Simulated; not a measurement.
Nudged elastic band run: H7O4PSn

Input:

```yaml
crystal:
  periodic: [false, false, false]
  atoms:
    - { symbol: Sn, position_ang: [-0.158012, -0.31542, 0.087511] }
    - { symbol: O, position_ang: [-0.364861, -0.398003, 2.041321] }
    - { symbol: H, position_ang: [-0.642428, 0.458069, 2.392295] }
    - { symbol: O, position_ang: [1.676799, -0.242246, -0.617992] }
    - { symbol: H, position_ang: [1.979047, -1.124388, -0.871208] }
    - { symbol: O, position_ang: [-1.108638, 1.312164, -0.482641] }
    - { symbol: H, position_ang: [-0.807188, 1.615035, -1.348774] }
    - { symbol: O, position_ang: [-0.86887, -2.00422, -0.628164] }
    - { symbol: H, position_ang: [-1.55596, -2.368925, -0.055953] }
    - { symbol: P, position_ang: [1.918601, 2.739261, 1.525701] }
    - { symbol: H, position_ang: [2.48302, 1.786069, 0.624754] }
    - { symbol: H, position_ang: [0.695635, 2.828072, 0.789639] }
    - { symbol: H, position_ang: [1.411255, 1.721834, 2.392112] }
basis:
  gaussian: { orbitals: def2-SVP }
hamiltonian:
  xc: pbe0
  dispersion: d4
neb:
  order_check: false
  images: 6
  f_tol: 0.05
  max_iterations: 60
  climbing: false
  final_atoms:
    - { symbol: Sn, position_ang: [0.53494826, 0.38999406, 0.01088281] }
    - { symbol: O, position_ang: [-0.95017734, 0.21408045, 2.17058427] }
    - { symbol: H, position_ang: [-1.57945321, 0.56993952, 1.50570332] }
    - { symbol: O, position_ang: [1.10916153, 0.34628983, -1.88885997] }
    - { symbol: H, position_ang: [1.19945085, -0.57225733, -2.17278971] }
    - { symbol: O, position_ang: [-1.32048703, 1.14202411, -0.17611084] }
    - { symbol: H, position_ang: [-1.61481311, 1.13510663, -1.09456675] }
    - { symbol: O, position_ang: [0.49923025, -1.54579474, 0.41224409] }
    - { symbol: H, position_ang: [0.01481721, -1.65265903, 1.24245229] }
    - { symbol: P, position_ang: [2.0069069, 1.92488652, 1.31150249] }
    - { symbol: H, position_ang: [2.90257162, 0.84484489, 1.59223796] }
    - { symbol: H, position_ang: [2.69980661, 2.29171648, 0.11586083] }
    - { symbol: H, position_ang: [-0.84356253, 0.9191306, 2.81946021] }
  initial_path:
    images:
      - { positions_ang: [[-0.158012, -0.31542, 0.087511], [-0.364861, -0.398003, 2.041321], [-0.642428, 0.458069, 2.392295], [1.676799, -0.242246, -0.617992], [1.979047, -1.124388, -0.871208], [-1.108638, 1.312164, -0.482641], [-0.807188, 1.615035, -1.348774], [-0.86887, -2.00422, -0.628164], [-1.55596, -2.368925, -0.055953], [1.918601, 2.739261, 1.525701], [2.48302, 1.786069, 0.624754], [0.695635, 2.828072, 0.789639], [1.411255, 1.721834, 2.392112]] }
      - { positions_ang: [[-0.11036183, -0.22738528, 0.06269689], [-0.26283393, -0.28189506, 2.11824337], [-0.72065868, 0.24673514, 2.46396275], [1.72958656, -0.17006142, -0.62397469], [2.03932246, -1.07130981, -0.8356478], [-1.05724035, 1.38767983, -0.53603654], [-1.11430867, 1.5343724, -1.21972561], [-0.87508056, -1.89502221, -0.63370278], [-1.49572536, -2.28859935, -0.00431058], [1.77724908, 2.58479461, 1.33726149], [2.4923426, 1.78319979, 0.92333333], [1.04360945, 2.85371585, 0.4908657], [1.21249924, 1.5510775, 2.30563546]] }
      - { positions_ang: [[-0.06271167, -0.13935055, 0.03788278], [-0.16080685, -0.16578712, 2.19516574], [-0.79888936, 0.03540129, 2.5356305], [1.78237411, -0.09787684, -0.62995738], [2.09959792, -1.01823162, -0.80008759], [-1.00584269, 1.46319566, -0.58943208], [-1.42142934, 1.4537098, -1.09067723], [-0.88129112, -1.78582442, -0.63924155], [-1.43549073, -2.2082737, 0.04733183], [1.63589716, 2.43032823, 1.14882199], [2.50166519, 1.78033057, 1.22191267], [1.3915839, 2.87935969, 0.1920924], [1.01374347, 1.380321, 2.21915892]] }
      - { positions_ang: [[-0.0150615, -0.05131583, 0.01306866], [-0.05877978, -0.04967918, 2.27208811], [-0.87712005, -0.17593257, 2.60729826], [1.83516167, -0.02569225, -0.63594008], [2.15987338, -0.96515343, -0.76452739], [-0.95444504, 1.53871149, -0.64282762], [-1.72855, 1.37304721, -0.96162884], [-0.88750168, -1.67662663, -0.64478033], [-1.37525609, -2.12794805, 0.09897425], [1.49454523, 2.27586184, 0.96038248], [2.51098779, 1.77746136, 1.520492], [1.73955835, 2.90500354, -0.1066809], [0.81498771, 1.20956451, 2.13268239]] }
      - { positions_ang: [[0.08393282, 0.04945761, 0.00212178], [-0.1423964, 0.03776132, 2.29055429], [-1.01098079, -0.15995106, 2.4806423], [1.75407061, 0.05838429, -0.81749264], [2.0485025, -0.88627762, -0.95046763], [-0.98470919, 1.51440579, -0.59903759], [-1.84392502, 1.30448601, -0.92531352], [-0.69205878, -1.61113731, -0.4961506], [-1.15085935, -2.02562434, 0.28446072], [1.50716036, 2.15952263, 0.9297827], [2.57092373, 1.64300077, 1.65870399], [2.02586858, 2.82838132, -0.20293492], [0.49287092, 1.09489259, 2.19373213]] }
      - { positions_ang: [[0.2342713, 0.16296976, 0.00504212], [-0.41165671, 0.09653436, 2.25056428], [-1.2004716, 0.0833458, 2.15566264], [1.53910091, 0.15435281, -1.17461509], [1.76548528, -0.78160419, -1.35790832], [-1.09663513, 1.39027856, -0.45806201], [-1.76755438, 1.24802622, -0.98173126], [-0.29496244, -1.58935645, -0.19335237], [-0.7623005, -1.90130257, 0.60379124], [1.67374254, 2.08131059, 1.05702263], [2.68147303, 1.37694881, 1.63654865], [2.25051459, 2.64949304, -0.09666967], [0.0473931, 1.03630526, 2.40230816]] }
      - { positions_ang: [[0.38460978, 0.27648191, 0.00796247], [-0.68091703, 0.15530741, 2.21057428], [-1.3899624, 0.32664266, 1.83068298], [1.32413122, 0.25032132, -1.53173753], [1.48246807, -0.67693076, -1.76534902], [-1.20856108, 1.26615134, -0.31708642], [-1.69118375, 1.19156642, -1.038149], [0.10213391, -1.5675756, 0.10944586], [-0.37374165, -1.7769808, 0.92312176], [1.84032472, 2.00309856, 1.18426256], [2.79202232, 1.11089685, 1.6143933], [2.4751606, 2.47060476, 0.00959558], [-0.39808471, 0.97771793, 2.61088418]] }
      - { positions_ang: [[0.53494826, 0.38999406, 0.01088281], [-0.95017734, 0.21408045, 2.17058427], [-1.57945321, 0.56993952, 1.50570332], [1.10916153, 0.34628983, -1.88885997], [1.19945085, -0.57225733, -2.17278971], [-1.32048703, 1.14202411, -0.17611084], [-1.61481311, 1.13510663, -1.09456675], [0.49923025, -1.54579474, 0.41224409], [0.01481721, -1.65265903, 1.24245229], [2.0069069, 1.92488652, 1.31150249], [2.90257162, 0.84484489, 1.59223796], [2.69980661, 2.29171648, 0.11586083], [-0.84356253, 0.9191306, 2.81946021]] }
```

Command:

```bash
$ dft run input.yaml --threads 4 --pin off --max-ram 5120MiB --backend cpu --events-out ev --progress --plain --runs-dir out
```

Output, in part (warnings, iteration lines, the closing report on the highest movable image, with atoms numbered from 0):

```
NEB end point (image 0): max|allowed force component| = 1.545e-2 eV/Å (the criterion of neb.relax_end_points is 1.000e-2)
NEB end point (image 7): max|allowed force component| = 2.848e-2 eV/Å (the criterion of neb.relax_end_points is 1.000e-2)
NEB iter   1: max|band force component| = 4.489e1 eV/Å  barrier→ = 14.6310 eV  barrier← = 15.5800 eV  Δτ_max = 0.2000 Å  (220 SCF iters)
NEB iter   2: max|band force component| = 8.316e0 eV/Å  barrier→ = 2.1347 eV  barrier← = 3.0836 eV  Δτ_max = 0.2000 Å  (186 SCF iters)
NEB iter   3: max|band force component| = 4.285e0 eV/Å  barrier→ = 1.2938 eV  barrier← = 2.2427 eV  Δτ_max = 0.2000 Å  (176 SCF iters)
NEB iter   4: max|band force component| = 1.638e0 eV/Å  barrier→ = 1.0633 eV  barrier← = 2.0123 eV  Δτ_max = 0.1996 Å  (183 SCF iters)
NEB iter   5: max|band force component| = 8.025e-1 eV/Å  barrier→ = 1.0102 eV  barrier← = 1.9591 eV  Δτ_max = 0.1377 Å  (173 SCF iters)
NEB iter   6: max|band force component| = 4.096e-1 eV/Å  barrier→ = 0.9555 eV  barrier← = 1.9044 eV  Δτ_max = 0.1981 Å  (164 SCF iters)
NEB iter   7: max|band force component| = 1.211e0 eV/Å  barrier→ = 0.8928 eV  barrier← = 1.8418 eV  Δτ_max = 0.1013 Å  (168 SCF iters)
NEB iter   8: max|band force component| = 4.915e-1 eV/Å  barrier→ = 0.7987 eV  barrier← = 1.7476 eV  Δτ_max = 0.2000 Å  (170 SCF iters)
NEB iter   9: max|band force component| = 5.137e-1 eV/Å  barrier→ = 0.6761 eV  barrier← = 1.6250 eV  Δτ_max = 0.1018 Å  (168 SCF iters)
NEB iter  10: max|band force component| = 3.381e-1 eV/Å  barrier→ = 0.6533 eV  barrier← = 1.6022 eV  Δτ_max = 0.1017 Å  (168 SCF iters)
NEB iter  11: max|band force component| = 4.194e-1 eV/Å  barrier→ = 0.5740 eV  barrier← = 1.5229 eV  Δτ_max = 0.0505 Å  (172 SCF iters)
NEB iter  12: max|band force component| = 2.506e-1 eV/Å  barrier→ = 0.5375 eV  barrier← = 1.4864 eV  Δτ_max = 0.0499 Å  (169 SCF iters)
NEB iter  13: max|band force component| = 1.484e-1 eV/Å  barrier→ = 0.5041 eV  barrier← = 1.4530 eV  Δτ_max = 0.0501 Å  (174 SCF iters)
NEB iter  14: max|band force component| = 1.608e-1 eV/Å  barrier→ = 0.4830 eV  barrier← = 1.4319 eV  Δτ_max = 0.0251 Å  (167 SCF iters)
NEB iter  15: max|band force component| = 1.836e-1 eV/Å  barrier→ = 0.4714 eV  barrier← = 1.4204 eV  Δτ_max = 0.0250 Å  (166 SCF iters)
NEB iter  16: max|band force component| = 1.388e-1 eV/Å  barrier→ = 0.4569 eV  barrier← = 1.4058 eV  Δτ_max = 0.0250 Å  (164 SCF iters)
NEB iter  17: max|band force component| = 1.380e-1 eV/Å  barrier→ = 0.4426 eV  barrier← = 1.3915 eV  Δτ_max = 0.0502 Å  (164 SCF iters)
NEB iter  18: max|band force component| = 1.311e-1 eV/Å  barrier→ = 0.4098 eV  barrier← = 1.3588 eV  Δτ_max = 0.0499 Å  (161 SCF iters)
NEB iter  19: max|band force component| = 1.292e-1 eV/Å  barrier→ = 0.3794 eV  barrier← = 1.3283 eV  Δτ_max = 0.0501 Å  (157 SCF iters)
NEB iter  20: max|band force component| = 1.235e-1 eV/Å  barrier→ = 0.3821 eV  barrier← = 1.3310 eV  Δτ_max = 0.0998 Å  (151 SCF iters)
NEB iter  21: max|band force component| = 1.807e-1 eV/Å  barrier→ = 0.3227 eV  barrier← = 1.2716 eV  Δτ_max = 0.0500 Å  (158 SCF iters)
NEB iter  22: max|band force component| = 8.254e-2 eV/Å  barrier→ = 0.3108 eV  barrier← = 1.2597 eV  Δτ_max = 0.1002 Å  (152 SCF iters)
NEB iter  23: max|band force component| = 8.229e-2 eV/Å  barrier→ = 0.2883 eV  barrier← = 1.2373 eV  Δτ_max = 0.0523 Å  (156 SCF iters)
NEB iter  24: max|band force component| = 7.942e-2 eV/Å  barrier→ = 0.2866 eV  barrier← = 1.2355 eV  Δτ_max = 0.1007 Å  (155 SCF iters)
NEB iter  25: max|band force component| = 1.370e-1 eV/Å  barrier→ = 0.3260 eV  barrier← = 1.2749 eV  Δτ_max = 0.0501 Å  (156 SCF iters)
NEB iter  26: max|band force component| = 1.336e-1 eV/Å  barrier→ = 0.3059 eV  barrier← = 1.2548 eV  Δτ_max = 0.0500 Å  (154 SCF iters)
NEB iter  27: max|band force component| = 4.947e-2 eV/Å  barrier→ = 0.2792 eV  barrier← = 1.2281 eV  Δτ_max = 0.0000 Å  (318 SCF iters)
Total energy: -23401.54648339 eV, -859.9909711265 hartree
Atom 0 at    -0.147240    -0.046455     0.087360 Å, force    -0.121741    -0.070324    -0.015115 eV/Å
Atom 1 at    -0.684191     0.157794     1.994262 Å, force    -0.011083    -0.066845    -0.110874 eV/Å
Atom 2 at    -1.375187     0.835230     2.040832 Å, force     0.032630    -0.017889    -0.017673 eV/Å
Atom 3 at     1.413914     0.317389    -1.070649 Å, force    -0.042521     0.012723     0.105894 eV/Å
Atom 4 at     1.760799    -0.535266    -1.372998 Å, force     0.006306     0.032953     0.077545 eV/Å
Atom 5 at    -1.565526     1.075443    -0.685580 Å, force    -0.055484    -0.007683    -0.034375 eV/Å
Atom 6 at    -1.319375     1.395920    -1.561841 Å, force    -0.004843    -0.005515    -0.043177 eV/Å
Atom 7 at    -0.110231    -2.009775    -0.017138 Å, force    -0.067691    -0.071051    -0.043298 eV/Å
Atom 8 at    -0.553714    -2.372340     0.760650 Å, force    -0.020610    -0.068219    -0.021018 eV/Å
Atom 9 at     2.077666     2.170696     1.764025 Å, force     0.069949     0.098947     0.075651 eV/Å
Atom 10 at     2.724984     1.024844     1.210790 Å, force    -0.040712     0.005261     0.025727 eV/Å
Atom 11 at     1.524245     2.550662     0.500777 Å, force    -0.022507     0.002952     0.053277 eV/Å
Atom 12 at     0.912256     1.443160     2.198110 Å, force     0.278307     0.154690    -0.052564 eV/Å
Dipole moment:    -0.118458    -0.082768    -0.137440 e Å
```

It converged. No image climbed, so the highest image needn't sit at the top of the path. A band with more images between the same ends climbed to 0.88 eV, so this one has probably stepped over the top. The orbitals stay closed-shell, which can raise the energy where a bond breaks towards radicals; this wasn't checked here.

Final band (atoms are numbered from 1 in the order of the input):

| image | path coordinate (Å) | energy (kcal/mol) | Sn1–O2 (Å) | P10–H13 (Å) | Sn1–P10 (Å) |
| --- | --- | --- | --- | --- | --- |
| 0 | 0.00 | 0.0 | 1.97 | 1.43 | 3.96 |
| 1 | 1.19 | 0.6 | 1.97 | 1.43 | 4.14 |
| 2 | 2.38 | 1.5 | 1.97 | 1.43 | 4.15 |
| 3 | 3.56 | 6.4 | 1.99 | 1.44 | 3.56 |
| 4 | 4.74 | 5.9 | 2.26 | 1.99 | 2.81 |
| 5 | 5.93 | -17.7 | 2.51 | 2.58 | 2.52 |
| 6 | 7.11 | -21.6 | 2.62 | 3.34 | 2.50 |
| 7 | 8.29 | -21.9 | 2.63 | 3.38 | 2.49 |

The run took 6.9 min on 4 threads of Arm Neoverse V2, with other jobs on the host, peak memory 0.42 GiB.
